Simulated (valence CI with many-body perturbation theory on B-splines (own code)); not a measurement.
The numbers below are computed, except where a source is named.
**Basis-set convergence for Cf77+**

Method: relativistic CI+MBPT: three valence electrons over a frozen Dirac-Fock core [Ar], a basis of 7 s, 7 p, 8 d, 6 f, 4 g, 1 h functions for each j, with the one-electron correlation potential Σ1, the two-electron term Σ2, the three-electron term Σ3, Breit, model QED; selected CI, second order for the rest, scaled by the run's own slope (own B-spline code, finite nucleus).

The last digits are not significant, and no measured levels were compared; by estimate large intervals hold to a few tenths of a per cent, small ones and those within an open d or f shell to about a per cent. Only levels of the ground parity were solved; by the run's estimate the other parity begins above the list, which can be wrong where configurations are misplaced.

The reference run has the lowest level (3d3/2^3) J=3/2 and an ionisation energy of 10332.8 eV. Its largest variational space holds 3971 state functions.

Levels are named by their leading jj configuration (3d3/2^4 stands for four electrons in 3d with j = 3/2), which in mixed levels can hold well under half, so a name can repeat and another be missing. Letters in brackets count levels of one name in rising energy.

Changed runs:
A. basis 6 s, 6 p, 5 d, 5 f, 1 g
B. basis 5 s, 5 p, 4 d, 4 f

Excitation energies of the reference run in cm⁻¹, and shifts in cm⁻¹:

```
                    Level  Reference       A      B
(3d3/2^2 3d5/2) J=5/2 [a]    2126530    -249   -463
    (3d3/2^2 3d5/2) J=3/2    2194990    -164   -180
    (3d3/2^2 3d5/2) J=9/2    2220630     +95   +294
    (3d3/2^2 3d5/2) J=7/2    2238310     +45   +168
    (3d3/2^2 3d5/2) J=1/2    2256800     -13   +143
(3d3/2^2 3d5/2) J=5/2 [b]    2550080    +273   +695
   Ionisation energy (eV)    10332.8  -0.068  -0.11
```

Run times: 3 timed runs behind this needed 11 to 13 s of wall time each, on one thread of Arm Neoverse V2. The hosts were shared, so the times are rough.
